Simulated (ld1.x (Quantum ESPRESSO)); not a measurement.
Scattering properties, PAW potential for S (Z = 16)

* Element: S
* Generator: ld1.x (Quantum ESPRESSO) 7.5
* Type: PAW
* Functional: PBE
* Relativity: scalar-relativistic
* Frozen core: [Ne]
* Valence charge: 6
* Reference configuration: 3s2 3p4
* Partial waves: 3s (bound): rcut 1.60, rcutus 1.70 bohr; 3s channel at 0.5 Ry: rcut 1.60, rcutus 1.70 bohr; 3p (bound): rcut 1.50, rcutus 1.60 bohr; 3p channel at -0.1 Ry: rcut 1.50, rcutus 1.60 bohr; 3d channel at 0.35 Ry: rcut 1.05, rcutus 1.40 bohr; 3d channel at 0.85 Ry: rcut 1.05, rcutus 1.40 bohr
* Local potential: all-electron potential smoothed inside 1.25 bohr (lloc = -2)
* Core correction: Bessel-smoothed model core inside 1.10 bohr
* Augmentation charge: PSQ, inside the norm-conserving radii

The phase is arctan(r·u′/u) with u = r·R(r), unwrapped; energies in Ry, scanned from -3 to 5 Ry. A pole is an energy at which the radial function vanishes at the test radius. The pseudo phase is shifted by a multiple of π to meet the all-electron one at the reference energy, and phase errors are pseudo minus all-electron; the curves can meet again beyond the range given. Levels narrower than the energy grid can be missing from the lists of poles.

Question: For each channel, where are the poles, and over which energies does the pseudopotential scatter like the atom?

Answer:

| channel | radius (bohr) | reference energy (Ry) | poles, all-electron | poles, pseudo | unbroken range about the reference energy with phases within 0.05 rad | phase error 1 Ry above the reference energy (rad) |
| --- | --- | --- | --- | --- | --- | --- |
| s | 1.86 | -1.27 | 1.14 | 1.14 | the whole range | +0.000 |
| p | 1.86 | -0.52 | 2.33 | 2.32 | the whole range | -0.000 |
| d | 1.86 | 0.35 | 3.48 | 3.48 | the whole range | -0.000 |

Phases in the p channel:

```
E (Ry)  all-electron  pseudo
 -3.00         1.156   1.155
 -2.76         1.125   1.125
 -2.52         1.087   1.087
 -2.28         1.040   1.040
 -2.04         0.980   0.980
 -1.80         0.900   0.900
 -1.56         0.791   0.791
 -1.32         0.638   0.638
 -1.08         0.417   0.417
 -0.84         0.111   0.111
 -0.60        -0.255  -0.255
 -0.36        -0.600  -0.600
 -0.12        -0.865  -0.865
  0.12        -1.052  -1.052
  0.36        -1.183  -1.183
  0.60        -1.278  -1.278
  0.84        -1.349  -1.349
  1.08        -1.404  -1.404
  1.32        -1.448  -1.448
  1.56        -1.485  -1.485
  1.80        -1.516  -1.516
  2.04        -1.543  -1.543
  2.28        -1.567  -1.567
  2.52        -1.588  -1.589
  2.76        -1.608  -1.609
  3.00        -1.627  -1.628
  3.24        -1.644  -1.646
  3.48        -1.662  -1.663
  3.72        -1.679  -1.681
  3.96        -1.696  -1.698
  4.20        -1.713  -1.716
  4.44        -1.731  -1.735
  4.68        -1.750  -1.755
  4.92        -1.770  -1.777
```

Run time: the run behind this needed 1.5 s of wall time on one thread (processor not recorded).
